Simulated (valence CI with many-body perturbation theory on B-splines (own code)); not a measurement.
**Which ion has this spectrum?**

A relativistic CI+MBPT calculation for an atom or ion with 39 electrons gives these levels (cm⁻¹):

```
   J  Parity        E     g
 3/2    even        0  0.76
 5/2    even   845245  1.06
 3/2    even   872268  1.15
 9/2    even   897668  1.02
 7/2    even   901139  1.03
 1/2    even   901384  1.76
 5/2    even  1025966  1.19
 7/2    even  1734184  1.14
 9/2    even  1762624  1.13
 3/2    even  1783770  1.09
 1/2    even  1799905  1.55
 5/2    even  1799981  1.34
11/2    even  1810091  1.08
 7/2    even  1852160  1.07
```

The energies are calculated, and their last digits are not significant.

Which is it?
A. Sg67+
B. Rf65+
C. Bh68+
D. Db66+

B. Rf65+, ground level (4d3/2^3) J=3/2.

Cost: the calculation behind this took 27 s (wall time) on one thread of Intel Xeon at 2.3 GHz. The host was shared with other jobs, which can slow a run.
